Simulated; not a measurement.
The sulfur ion S2+, configuration [Ne] 3s2 3p1.5 3d0.5 (fractional occupations, a model configuration). Calculated with a radial shooting solver on a logarithmic mesh with Libxc functionals: non-relativistic Kohn-Sham, r2SCAN, spin-polarised, spherical densities, point nucleus; open shells are filled with parallel spins first; meta-GGA in the generalised Kohn-Sham scheme.

X-ray form factor f0, the Fourier transform of the density (f0(0) = 14):

sin(theta)/lambda (1/angstrom),f0 (electrons)
0.05,13.710
0.1,12.941
0.15,11.920
0.2,10.863
0.25,9.908
0.3,9.105
0.4,7.905
0.5,7.012
0.6,6.220
0.8,4.749
1,3.539
1.25,2.514
1.5,1.924
2,1.405

Timing: the run behind this took 0.14 s of wall time on one thread (processor not recorded).
